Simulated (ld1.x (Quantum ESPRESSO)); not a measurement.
Scattering properties, TM potential for hafnium (Hf)

Hf (Z = 72), norm-conserving Troullier–Martins (Kleinman–Bylander form), made with ld1.x (Quantum ESPRESSO) 7.5 (PBEsol, scalar-relativistic). Core [Kr] 4d10 4f14, reference 5s2 5p6 5d2 6s1.75 6p0.25. Waves: 5p (bound): rc 1.80 bohr; 5d (bound): rc 3.05 bohr; 5s (bound): rc 1.25 bohr. Local part: the s channel. Core correction: Bessel-smoothed model core inside 1.10 bohr.

Occupied shells without a wave of their own: 6p, 6s. They enter only through the test configuration that unscreens the potential, and ld1.x also counts them in the model core charge.

The phase is arctan(r·u′/u) with u = r·R(r), unwrapped; energies in Ry, scanned from -7 to 5 Ry. A pole is an energy at which the radial function vanishes at the test radius. The pseudo phase is shifted by a multiple of π to meet the all-electron one at the reference energy, and phase errors are pseudo minus all-electron; the curves can meet again beyond the range given. Levels narrower than the energy grid can be missing from the lists of poles. n/a: not evaluated, since a narrow level or a reset projector energy made the automatic matching unsafe.

| channel | radius (bohr) | reference energy (Ry) | poles, all-electron | poles, pseudo | unbroken range about the reference energy with phases within 0.05 rad | phase error 1 Ry above the reference energy (rad) |
| --- | --- | --- | --- | --- | --- | --- |
| s | 3.29 | -4.96 | 0.80 | 0.76 | n/a | n/a |
| p | 3.29 | -2.64 | -2.62, 1.90 | -2.62, 1.85 | below 3.7 | -0.000 |
| d | 3.29 | -0.22 | 0.11, 3.93 | 0.11, 4.18 | below 1.3 | +0.007 |

ld1.x takes every shell without a wave as core, so the model core holds the 6p, 6s electrons as well and exchange and correlation see them twice. This cancels in the reference configuration, but the file is broken for other ones, and its errors say nothing about a proper core correction.

Phases in the d channel:

```csv
E (Ry),all-electron,pseudo
-7.00,1.455,1.455
-6.48,1.451,1.451
-5.96,1.445,1.445
-5.44,1.439,1.439
-4.92,1.432,1.432
-4.40,1.424,1.424
-3.88,1.414,1.414
-3.36,1.402,1.402
-2.84,1.386,1.386
-2.32,1.365,1.365
-1.80,1.333,1.333
-1.28,1.276,1.276
-0.76,1.121,1.122
-0.24,-0.805,-0.805
0.28,-1.667,-1.665
0.80,-1.862,-1.855
1.32,-2.222,-2.179
1.84,-3.650,-3.473
2.36,-4.389,-4.338
2.88,-4.572,-4.545
3.40,-4.657,-4.636
3.92,-4.712,-4.691
4.44,-4.757,-4.733
4.96,-4.805,-4.771
```

The run behind this needed 1.7 s of wall time on one thread (processor not recorded).
